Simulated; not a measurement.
Results of a calculation; reference values are marked as such.
Species: No4+. Configuration: [Rn] 5f12. Code: a radial shooting solver on a logarithmic mesh with Libxc functionals. Model: Dirac Kohn-Sham, LB94 model potential, spin-unpolarised, spherical densities, finite nucleus; open shells fill j = l - 1/2 first; Fermi nuclear charge, rms radius 5.9 fm (estimated from 0.836 A^(1/3) + 0.57 fm).

Unscreened Slater integrals over Kohn-Sham orbitals (eV). Large and small components are both included.

| integral | value |
|---|---|
| F0(5f7/2,5f7/2) | 25.022 |
| F2(5f7/2,5f7/2) | 12.497 |
| F4(5f7/2,5f7/2) | 8.1963 |
| F6(5f7/2,5f7/2) | 6.0335 |
| F0(5f7/2,5f5/2) | 25.355 |
| F2(5f7/2,5f5/2) | 12.664 |
| F4(5f7/2,5f5/2) | 8.3100 |
| G2(5f7/2,5f5/2) | 12.640 |
| G4(5f7/2,5f5/2) | 8.2969 |
| G6(5f7/2,5f5/2) | 6.1099 |
| F0(5f7/2,6p3/2) | 18.545 |
| F2(5f7/2,6p3/2) | 7.7358 |
| G2(5f7/2,6p3/2) | 4.4476 |
| G4(5f7/2,6p3/2) | 3.3804 |
| F0(5f7/2,6p1/2) | 21.016 |
| G4(5f7/2,6p1/2) | 5.0226 |
| F0(5f5/2,5f5/2) | 25.702 |
| F2(5f5/2,5f5/2) | 12.850 |
| F4(5f5/2,5f5/2) | 8.4388 |
| F0(5f5/2,6p3/2) | 18.661 |
| F2(5f5/2,6p3/2) | 7.6315 |
| G2(5f5/2,6p3/2) | 4.2106 |
| G4(5f5/2,6p3/2) | 3.2278 |
| F0(5f5/2,6p1/2) | 21.189 |
| G2(5f5/2,6p1/2) | 6.6129 |
| F0(6p3/2,6p3/2) | 16.040 |
| F2(6p3/2,6p3/2) | 8.8205 |
| F0(6p3/2,6p1/2) | 17.262 |
| G2(6p3/2,6p1/2) | 8.5419 |
| F0(6p1/2,6p1/2) | 18.994 |

Run time: the calculation behind this took 0.21 s of wall time on one thread (processor not recorded).
